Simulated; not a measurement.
Reactions of C5H10O2 (`CCCC(=O)OC`).

Computed with an electronic-structure code on PBE0-D4/def2-TZVP structures; ΔE is electronic, products minus reactants. CCSD(T)/CBS adds triple-zeta CCSD(T) − MP2 to the extrapolated MP2 energy (def2 sets, frozen cores). This one scheme is used for every species, atoms too. DFT in def2-TZVPP. No spin–orbit coupling; open shells (•) take unrestricted orbitals. Spin–orbit coupling would lower the free atoms: a little for C, O. def2 core potentials past Kr. Bonds to Te are less sure, by a few kJ/mol each and by 10 to 20 or more in all where they break to atoms, as the def2 sets lack core-valence functions. One conformer a species, not always the lowest.

| reaction | r2SCAN-D4 (kJ/mol) |
| --- | --- |
| `CCCC(=O)OC` + H₂ → `CCC(=O)OC` + CH₄ | -70 |
| `CCCC(=O)OC` + `OB(F)F` → `CCOB(F)F` + `COC(C)=O` | 36 |
| `CCCC(=O)OC` + `CC#N` → `COC(=O)CC#N` + `CCC` | 24 |
| `CCCC(=O)OC` + H₂O → `CCCC(=O)O` + CH₃OH | 16 |
| `CCCC(=O)OC` + `CCO` → `COC(=O)CCO` + `CCC` | -11 |
| `CCCC(=O)OC` + H–F → `CCCF` + `COC=O` | 60 |
| `CCCC(=O)OC` → 5 C• + 10 H• + 2 O• | 7043 |
| `CCCC(=O)OC` + H₂ → `CCCC=O` + CH₃OH | 41 |
| `CCCC(=O)OC` + H₂Te → `CCC[TeH]` + `COC=O` | 30 |
| `CCCC(=O)OC` + H₂ → `CC` + `COC(C)=O` | -60 |

Question: Give the CCSD(T)/CBS values in the same order. (An estimate is asked.)

Answer: the program gave: -68, 42, 25, 20, -9, 72, 7009, 26, 21, -57 kJ/mol.

Largest T1 diagnostic: 0.015, for `COC=O`.

Wall times of runs on species here: PBE0-D4/def2-TZVP vibrational analysis (17 runs), 0.15 s to 4.2 min each. They ran on 2 to 4 threads of various AMD EPYC, Arm Neoverse and Intel Xeon processors (where recorded), plus one NVIDIA H100 GPU for 2 of the runs. Some shared hosts and GPUs; development build.
